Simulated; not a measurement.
Results of a calculation; reference values are marked as such.
All-electron atom: the plutonium ion Pu4+ in [Rn] 5f3.5 6d0.5 (fractional occupations, a model configuration).

Code: a radial shooting solver on a logarithmic mesh with Libxc functionals. Model: non-relativistic Kohn-Sham, r2SCAN, spin-polarised, spherical densities, point nucleus; open shells are filled with parallel spins first (spin-orbit coupling, left out, can overturn this in heavy ions); meta-GGA in the generalised Kohn-Sham scheme; relativity is left out, which matters for an element this heavy.

Energy parts (hartree):
part                       energy
total                 -27010.1235
kinetic                27004.8990
electron-nucleus      -63923.3084
Hartree                10358.1005
exchange-correlation    -449.8145

Orbitals (lengths in bohr, moments of r in powers of bohr; r(max) is where P^2 peaks):
| orbital | occ. | eigenvalue (hartree) | r(max) | <r^4> |
|---|---|---|---|---|
| 1s up | 1 | -3865.839 | 0.01068 | 3.009e-07 |
| 1s down | 1 | -3865.839 | 0.01068 | 3.009e-07 |
| 2s up | 1 | -675.9690 | 0.05774 | 0.00004692 |
| 2s down | 1 | -675.9676 | 0.05774 | 0.00004692 |
| 2p up | 3 | -654.2730 | 0.04470 | 0.00002907 |
| 2p down | 3 | -654.2720 | 0.04470 | 0.00002907 |
| 3s up | 1 | -173.2046 | 0.1558 | 0.001498 |
| 3s down | 1 | -173.1717 | 0.1558 | 0.001498 |
| 3p up | 3 | -162.5738 | 0.1459 | 0.001298 |
| 3p down | 3 | -162.5442 | 0.1459 | 0.001298 |
| 3d up | 5 | -142.7395 | 0.1138 | 0.0008260 |
| 3d down | 5 | -142.7187 | 0.1138 | 0.0008258 |
| 4s up | 1 | -45.68050 | 0.3386 | 0.02835 |
| 4s down | 1 | -45.67602 | 0.3386 | 0.02834 |
| 4p up | 3 | -40.70892 | 0.3352 | 0.02909 |
| 4p down | 3 | -40.70276 | 0.3352 | 0.02907 |
| 4d up | 5 | -31.45054 | 0.3226 | 0.03002 |
| 4d down | 5 | -31.43978 | 0.3226 | 0.02999 |
| 4f up | 7 | -18.64955 | 0.2733 | 0.02989 |
| 4f down | 7 | -18.62718 | 0.2734 | 0.02981 |
| 5s up | 1 | -11.37189 | 0.6939 | 0.4892 |
| 5s down | 1 | -11.26617 | 0.6924 | 0.4847 |
| 5p up | 3 | -9.41104 | 0.7137 | 0.5865 |
| 5p down | 3 | -9.29854 | 0.7121 | 0.5813 |
| 5d up | 5 | -5.96554 | 0.7622 | 0.9271 |
| 5d down | 5 | -5.84121 | 0.7603 | 0.9239 |
| 5f up | 3.5 | -1.99594 | 0.9111 | 3.801 |
| 5f down | 0 | -1.86969 | 0.9088 | 4.057 |
| 6s up | 1 | -2.84270 | 1.456 | 10.33 |
| 6s down | 1 | -2.76506 | 1.466 | 10.84 |
| 6p up | 3 | -2.24505 | 1.572 | 15.04 |
| 6p down | 3 | -2.17893 | 1.584 | 15.71 |
| 6d up | 0.5 | -1.32477 | 1.913 | 39.39 |
| 6d down | 0 | -1.26932 | 1.928 | 39.89 |

The highest occupied level is 6d up at -36.049 eV. The configuration is held as typed, so some empty levels lie below it. Spin moment in Bohr magnetons: 4.

The run behind this took 0.23 s of wall time on one thread (processor not recorded).
